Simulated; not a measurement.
Question: All-electron atom: the astatine ion At48+ in [Kr] 4d1. All-electron calculation, non-relativistic Kohn-Sham, PBE, spin-polarised, spherical densities, point nucleus; open shells are filled with parallel spins first (spin-orbit coupling, left out, can overturn this in heavy ions); relativity is left out, which matters for an element this heavy. Program: a radial shooting solver on a logarithmic mesh with Libxc functionals. Some entries of the table are withheld. Estimate them.

orbital  occ.  eigenvalue (Ry)  r(max) (bohr)  <1/r> (bohr^-1)
1s up       1        -6437.575        0.01182            84.44
1s down     1        -6437.572        0.01182            84.44
2s up       1        -1242.511        0.06406            19.97
2s down     1        -1242.393        0.06406            19.97
2p up       3        -1205.012        0.04963            20.00
2p down     3        -1204.922        0.04963            20.00
3s up       1        -428.7612         0.1727            7.937
3s down     1        -428.6912         0.1727            7.939
3p up       3        -411.3603         0.1620            7.892
3p down     3        -411.2931         0.1620            7.893
3d up       5        -379.5120         0.1266            7.813
3d down     5        -379.4202         0.1266            7.813
4s up       1        -206.4755         0.3575            3.999
4s down     1        -206.1995         0.3575            3.997
4p up       3        -198.6392            (1)            3.950
4p down     3        -198.3607            (2)            3.948
4d up       1        -184.8046         0.3340            3.854
4d down     0        -184.5205         0.3340            3.853

Answer: 
(1) 4p up r(max) (bohr): 0.3521
(2) 4p down r(max) (bohr): 0.3521

The run behind this needed 0.19 s (wall time) on one thread (processor not recorded).
